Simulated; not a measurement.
Candidate structures and what became of them. [Ge(OH)3]+. Multiplicity 1 throughout.

Each start was first relaxed at a cheaper level, as named. Atoms are numbered as in the pre-relaxed start A:

```xyz
7

Ge     0.1294    -0.1117     0.0429
O      1.7041    -0.3104     0.6191
H      2.1929     0.4964     0.8409
O     -0.4775     1.4697    -0.1068
H     -1.3776     1.6078    -0.4347
O     -0.6327    -1.5822    -0.3111
H     -1.5387    -1.5696    -0.6502
```
Charge +1, spin multiplicity 1.

Calculation: frozen-core MP2/def2-TZVP, restricted.

```tsv
	start	first stationary point	final structure	point group	ΔE (kcal/mol)
A	trigonal planar; pre-relaxed with PBE0/def2-TZVP	minimum	same bonds, trigonal planar; against B: sorted bond angles differing by up to 9°	Cs	2.2
B	T-shaped; pre-relaxed with PBE0/def2-TZVP	minimum	same bonds, trigonal planar	C3h	0.0
C	trigonal pyramidal; pre-relaxed with PBE0/def2-TZVP	first-order saddle (Cs; trigonal planar; against the end: another conformation, H–O–Ge–O torsions 5/94/177° against 0/180°)	same bonds, trigonal planar; against B: sorted bond angles differing by up to 9°	Cs	2.2
```

A symmetric start tends to keep its symmetry and may stop on a saddle point; such points were followed down their imaginary modes. ΔE is the electronic energy of the final structure above the lowest one found. Bonds are judged by distance (1.2 times the sum of covalent radii, 1.32 for bridging hydrogen, 1.5 where pieces are held stiffly; atoms across a flat four-ring of two O, N, S or halogen bridges, and doubly bridged s-block atoms, are not joined). A few starts can't show that the lowest structure is among them.
